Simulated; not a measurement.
**One elementary step**

Start structure (CH$_{7}$ClOSi, closed shell), relaxed at PBE0-D4/def2-TZVP:

```xyz
11
angstrom
Si -0.7710 1.7692 -0.3634
Cl 1.2638 1.8321 -0.7367
H -1.4567 1.1432 -1.5113
H -1.0077 1.0522 0.9069
H -1.2000 3.1823 -0.2246
H 0.8105 -0.8335 -1.0871
O 0.0542 -1.1847 -0.6097
C 0.5013 -1.6430 0.6475
H 1.1998 -2.4824 0.5539
H 0.9819 -0.8476 1.2297
H -0.3763 -1.9879 1.1949
```

The step: SiH₃Cl ([SiH3][Cl]) + CH₄O ([CH3][OH]) → CH₆OSi ([CH3][O][SiH3]) + HCl; bonds formed: Si1–O7, Cl2–H6; bonds broken: Si1–Cl2, H6–O7. Program: an electronic-structure code. Basis: def2-TZVPP and def2-QZVPP. Cores are frozen in the correlated methods. Extrapolation: Hartree–Fock as exp(−7.88 √X), correlation as X^−2.97. Energies below are by CCSD(T) at an estimated basis limit (MP2 extrapolated from triple and quadruple zeta, plus CCSD(T) − MP2 in triple zeta).

(1) What are the electronic barrier and the energy of the step, from the start structure to the end structure? (Judge from chemistry; the value comes from the calculation.)

No T1 diagnostic of these runs exceeds 0.011.

Answers

(1) Computed: Barrier 18.09 kcal/mol; step energy -0.75 kcal/mol (downhill); reverse barrier, their difference, 18.84 kcal/mol. Barrier and step energy count from the start structure, the reverse barrier from the end structure.

The saddle point: One imaginary mode of 84i cm⁻¹.
```
   pair  start (Å)  saddle (Å)  end (Å)
 Si1–O7       3.08        1.84     1.66
 Cl2–H6       2.73        1.92     1.31
Si1–Cl2       2.07        2.44     4.31
  H6–O7       0.96        1.01     1.76
```

Zero-point energy (harmonic, PBE0-D4): ZPE is 49.71 kcal/mol at the start and 50.01 kcal/mol at the saddle, so the barrier goes from 18.09 to 18.39 kcal/mol.

The step is the kind of ligand exchange by which a precursor binds to a hydroxyl group, or is hydrolysed, in atomic layer deposition of oxides.

Labels in which every atom is bracketed show which atoms are joined, not bond orders.

For scale, one of the runs: CCSD(T)/def2-TZVPP, 244 basis functions, launched by `dft run in.yaml --threads 4 --pin off --events-out ev --progress --plain --max-ram 9574MiB`. Hardware: 4 CPU threads of an Arm Neoverse V2, shared host. Wall time 110 s; peak host memory 4.7 GiB.
